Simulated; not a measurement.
All-electron atom: Rn LIV in [Ar] 3d10 4s2 4p3.

Calculated with a radial shooting solver on a logarithmic mesh with Libxc functionals: scalar-relativistic Kohn-Sham, r2SCAN, spin-polarised, spherical densities, finite nucleus; open shells are filled with parallel spins first (spin-orbit coupling, left out, can overturn this in heavy ions); meta-GGA in the generalised Kohn-Sham scheme; Fermi nuclear charge, rms radius 5.6915 fm.

Energy parts (eV):
total: -582201.46
kinetic: 675188.77
electron-nucleus: -1353787.48
Hartree: 104680.42
exchange-correlation: -8283.17

Orbitals (lengths in bohr, moments of r in powers of bohr; <r^-3> diverges for s and p1/2; r(90%) holds 90 % of the orbital's charge):
\begin{tabular}{lrrrrrr}
orbital & occ. & eigenvalue (eV) & <r^2> & <r> & r(90%) & <r^-3> \\ \hline
1s up & 1 & -101621.7 & 0.0003153 & 0.01504 & 0.0277 & - \\
1s down & 1 & -101615.5 & 0.0003153 & 0.01504 & 0.0277 & - \\
2s up & 1 & -20918.06 & 0.004736 & 0.06315 & 0.0984 & - \\
2s down & 1 & -20916.60 & 0.004736 & 0.06315 & 0.0983 & - \\
2p up & 3 & -18189.11 & 0.004101 & 0.05788 & 0.0945 & 35990 \\
2p down & 3 & -18185.22 & 0.004102 & 0.05789 & 0.0945 & 35980 \\
3s up & 1 & -7213.359 & 0.02944 & 0.1605 & 0.235 & - \\
3s down & 1 & -7210.042 & 0.02943 & 0.1605 & 0.235 & - \\
3p up & 3 & -6431.589 & 0.03055 & 0.1624 & 0.242 & 8880 \\
3p down & 3 & -6427.309 & 0.03052 & 0.1624 & 0.242 & 8872 \\
3d up & 5 & -5708.766 & 0.02502 & 0.1467 & 0.226 & 1046 \\
3d down & 5 & -5704.241 & 0.02499 & 0.1466 & 0.226 & 1046 \\
4s up & 1 & -3487.650 & 0.1146 & 0.3193 & 0.451 & - \\
4s down & 1 & -3461.513 & 0.1146 & 0.3192 & 0.451 & - \\
4p up & 3 & -3192.963 & 0.1234 & 0.3303 & 0.470 & 3047 \\
4p down & 0 & -3167.071 & 0.1234 & 0.3302 & 0.470 & 3054 \\
\end{tabular}

The highest occupied level is 4p up at -3193.0 eV. The spin density at the nucleus is -54.3 e/bohr^3 (1s -139.7, 2s 62.0, 3s 96.3, 4s -72.9). Summed over all electrons, <r^2> = 1.126 bohr^2, which gives a Langevin (diamagnetic) susceptibility term of -0.892 x 10^-6 cm^3/mol. Spin moment in Bohr magnetons: 3. The electron density at the nucleus is 4.1e+06 e/bohr^3 (large components only).

Run time: the run behind this took 0.13 s (wall time) on one thread (processor not recorded).
